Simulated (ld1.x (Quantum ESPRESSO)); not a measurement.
Configuration tests for U (Z = 92) (ultrasoft)

uranium (U), ultrasoft, made with ld1.x (Quantum ESPRESSO) 7.5 (LDA (PZ), scalar-relativistic). Core [Xe] 4f14, reference 5d10 5f3 6s2 6p6 6d1 7s2 7p0. Waves: 6s (bound): rcut 2.25, rcutus 2.85 bohr; 7s (bound): rcut 2.25, rcutus 2.85 bohr; 6p (bound): rcut 2.90, rcutus 3.45 bohr; 7p (bound, empty): rcut 2.90, rcutus 3.45 bohr; 5d (bound): rcut 1.40, rcutus 1.65 bohr; 6d (bound): rcut 1.40, rcutus 1.65 bohr; 5f (bound): rcut 1.65, rcutus 1.90 bohr; 5f channel at 1.35 Ry: rcut 1.65, rcutus 1.90 bohr. Local part: all-electron potential smoothed inside 1.40 bohr (lloc = -2). Core correction: none. Augmentation charge: PSQ, inside the norm-conserving radii.

Energies are relative to the spin-unpolarised reference configuration 5d10 5f3 6s2 6p6 6d1 7s2 7p0; without spin polarisation the order of configurations can differ from experiment. Not all tests gave a result: test run stopped at test 7 of 9 (negative rho), 2 before it not solved. Left out of the table: 5d10 5f3 6s2 6p6 6d0 7s0 7p0 (solver errors, printed error -4752 eV); 5d10 5f2 6s2 6p6 6d1 7s2 7p0 (solver errors, printed error -5586 eV).

Its overlap operator is not positive definite in a basis up to 400 Ry (lowest eigenvalue p -0.45), so the file is unfit for use: the generalised eigenproblem breaks down once the basis is large enough, and its test numbers describe a broken file.

```
           valence configuration  charge  ΔE all-electron (eV)  error AE − PS (meV)
    5d10 5f3 6s2 6p6 6d1 7s1 7p0      +1                 6.931                 -5.4
    5d10 5f3 6s2 6p6 6d1 7s0 7p0      +2                19.277                  -26
5d10 5f3 6s2 6p6 6d1.5 7s1.5 7p0       0                 0.984                 -3.4
    5d10 5f4 6s2 6p6 6d0 7s1 7p0      +1                 6.344                 -439
```

Levels in the configuration 5d10 5f4 6s2 6p6 6d0 7s1 7p0:

```csv
level,all-electron (eV),pseudo (eV)
5d,-101.222,-100.503
5f,-6.816,-6.070
6s,-51.521,-50.641
6p,-27.418,-26.569
7s,-8.989,-8.966
```

Note: ghost state, extra bound levels that the all-electron valence spectrum of the same l lacks: s at -34.6 eV (p not tested). A true bound ghost makes a file unfit for plane-wave use.

Timing: the calculation behind this took 3.2 s (wall time) on one thread (processor not recorded).
